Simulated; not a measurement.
Species: Kr4+. Configuration: [Ar] 3d10 4s2 5p2 (not the ground configuration). All-electron calculation, Dirac Kohn-Sham, LDA (Slater exchange, Perdew-Wang correlation), spin-unpolarised, spherical densities, finite nucleus; open shells fill j = l - 1/2 first; Fermi nuclear charge, rms radius 4.1884 fm. Program: a radial shooting solver on a logarithmic mesh with Libxc functionals.

Unscreened Slater integrals over Kohn-Sham orbitals (hartree). Large and small components are both included. Empty in this configuration: 5p3/2.

integral,value
"F0(5p1/2,5p1/2)",0.28101
"F0(5p1/2,4s1/2)",0.35239
"G1(5p1/2,4s1/2)",0.036523
"F0(5p1/2,3d5/2)",0.38749
"G3(5p1/2,3d5/2)",0.015092
"F0(5p1/2,3d3/2)",0.38767
"G1(5p1/2,3d3/2)",0.015088
"F0(5p1/2,5p3/2)",0.27964
"G2(5p1/2,5p3/2)",0.15049
"F0(4s1/2,4s1/2)",0.65202
"F0(4s1/2,3d5/2)",0.82308
"G2(4s1/2,3d5/2)",0.077803
"F0(4s1/2,3d3/2)",0.82380
"G2(4s1/2,3d3/2)",0.077023
"F0(4s1/2,5p3/2)",0.34961
"G1(4s1/2,5p3/2)",0.037461
"F0(3d5/2,3d5/2)",1.6617
"F2(3d5/2,3d5/2)",0.80085
"F4(3d5/2,3d5/2)",0.50488
"F0(3d5/2,3d3/2)",1.6673
"F2(3d5/2,3d3/2)",0.80320
"G2(3d5/2,3d3/2)",0.80134
"G4(3d5/2,3d3/2)",0.50520
"F0(3d5/2,5p3/2)",0.38415
"F2(3d5/2,5p3/2)",0.048684
"G1(3d5/2,5p3/2)",0.014930
"G3(3d5/2,5p3/2)",0.014885
"F0(3d3/2,3d3/2)",1.6730
"F2(3d3/2,3d3/2)",0.80561
"F0(3d3/2,5p3/2)",0.38432
"F2(3d3/2,5p3/2)",0.048413
"G1(3d3/2,5p3/2)",0.014866
"G3(3d3/2,5p3/2)",0.014799
"F0(5p3/2,5p3/2)",0.27830
"F2(5p3/2,5p3/2)",0.14986

The run behind this took 0.09 s of wall time on one thread (processor not recorded).
